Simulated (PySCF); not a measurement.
Species: C3H9AsSi.
Z-matrix (Å and degrees, PBE0-D3(BJ)/def2-SVP geometry), rows numbered from 1:
```
As
Si  1  2.3774
C   2  1.8689  1  108.47
C   3  1.5100  2  121.61  1   -30.32
C   4  1.4920  3   60.37  2   109.46
H   1  1.5254  2   92.83  3    85.43
H   1  1.5246  2   91.48  3   177.84
H   2  1.4974  1  106.69  3   119.36
H   2  1.4963  1  111.93  3  -122.77
H   3  1.0967  2  114.14  1  -175.57
H   4  1.0953  3  118.70  5  -107.98
H   4  1.0933  3  117.62  5   108.69
H   5  1.0951  3  118.37  4   107.94
H   5  1.0933  3  117.65  4  -108.65
```

Theory: PySCF 2.14.0, PBE0-D3(BJ)/def2-SVP geometry optimisation, gas phase.

Take the most abundant isotopes and a rigid rotor. The values belong to one conformer with, in the numbering `[AsH2:1][SiH2:2][CH:3]1[CH2:4][CH2:5]1`, H–As1–Si2–C3 85° and 178°, As1–Si2–C3–C4 -30°.

Question: Give the principal moments of inertia and the rotational constants in MHz.

Answer: Ia = 118.15, Ib = 373.44, Ic = 441.61 u·Å²; 505379 MHz·u·Å²/I gives A = 4277, B = 1353, C = 1144 MHz.

Question: What kind of rotor is it?

Answer: An asymmetric top; Ray's κ = -0.867.

Question: Is it planar, by Δ = Ic − Ia − Ib?

Answer: Not planar: Δ = Ic − Ia − Ib = -49.98 u·Å². For a rigid frame Δ = −2 Σ m c², so Σ m c² = 24.99 u·Å² lies off the ab plane: 11.64 from hydrogen and 13.35 from heavier atoms. The atom farthest from that plane is 1.50 Å away.

Question: Give the coordinates in the principal-axis frame, origin at the centre of mass.

Answer: The sense of each axis is arbitrary; atoms in the order of the calculation.
```
atom  mass (u)   a (Å)   b (Å)   c (Å)
 As1    74.922   1.325  -0.290   0.025
 Si2    27.977  -0.425   1.318  -0.009
  C3    12.000  -2.060   0.413  -0.058
  C4    12.000  -2.198  -0.937  -0.721
  C5    12.000  -2.278  -0.833   0.765
  H6     1.008   1.338  -0.420  -1.495
  H7     1.008   2.386   0.805   0.002
  H8     1.008  -0.299   2.118   1.250
  H9     1.008  -0.298   2.258  -1.167
 H10     1.008  -2.933   1.070  -0.153
 H11     1.008  -1.308  -1.400  -1.160
 H12     1.008  -3.116  -1.136  -1.279
 H13     1.008  -1.440  -1.220   1.355
 H14     1.008  -3.253  -0.961   1.243
```

Question: Predict some low-J microwave lines.

Answer: The dipole components are |μa| = 0.95 D, |μb| = 0.04 D, |μc| = 0.34 D. Intensities carry the squares of the components, which stand as 1.00 : 0.00 : 0.13 (a : b : c). Some lines, for components of 0.1 D or more:

| type | branch | J(Ka,Kc) | MHz | lower level (cm⁻¹) |
| --- | --- | --- | --- | --- |
| a | Q | 2(1,1) ← 2(1,2) | 627 | 0.341 |
| a | Q | 4(1,3) ← 4(1,4) | 2087 | 0.898 |
| a | R | 1(0,1) ← 0(0,0) | 2498 | 0.000 |
| c | Q | 2(1,2) ← 2(0,2) | 2726 | 0.250 |
| a | Q | 5(1,4) ← 5(1,5) | 3124 | 1.296 |
| c | R | 1(1,0) ← 0(0,0) | 5631 | 0.000 |
| c | Q | 3(2,2) ← 3(1,2) | 8466 | 0.622 |
| a | R | 4(0,4) ← 3(0,3) | 9884 | 0.498 |
| a | R | 4(3,1) ← 3(3,0) | 10013 | 1.409 |
| a | R | 4(1,3) ← 3(1,2) | 10386 | 0.622 |
| a | R | 5(4,1) ← 4(4,0) | 12512 | 2.450 |
| a | R | 5(3,3) ← 4(3,2) | 12522 | 1.743 |
| c | R | 4(1,3) ← 3(0,3) | 14088 | 0.498 |
| c | Q | 4(3,2) ← 4(2,2) | 15018 | 1.242 |
| c | Q | 3(3,1) ← 3(2,1) | 15095 | 0.906 |
| c | R | 3(2,2) ← 2(1,2) | 16892 | 0.341 |
| c | R | 4(2,2) ← 3(1,2) | 18608 | 0.622 |
| c | R | 5(2,3) ← 4(1,3) | 20894 | 0.968 |
| c | Q | 5(4,2) ← 5(3,2) | 21161 | 2.161 |
| c | R | 3(3,0) ← 2(2,0) | 22631 | 0.654 |
| c | R | 4(3,2) ← 3(2,2) | 25160 | 0.904 |
| c | R | 4(4,0) ← 3(3,0) | 31191 | 1.409 |
| c | R | 4(4,1) ← 3(3,1) | 31192 | 1.409 |

No PBE0-D3(BJ)/def2-SVP frequencies stand behind this structure, so it isn't proved a minimum. Zero-point vibration and centrifugal distortion are left out. Quadrupole hyperfine structure (75As) is left out.

Run time: the PBE0-D3(BJ)/def2-SVP geometry optimisation behind this (14 atoms in its input) took 43 s (wall time) on one thread of AMD EPYC 9R45, with a peak memory of 0.55 GiB. The host was shared with other jobs, which can slow a run.
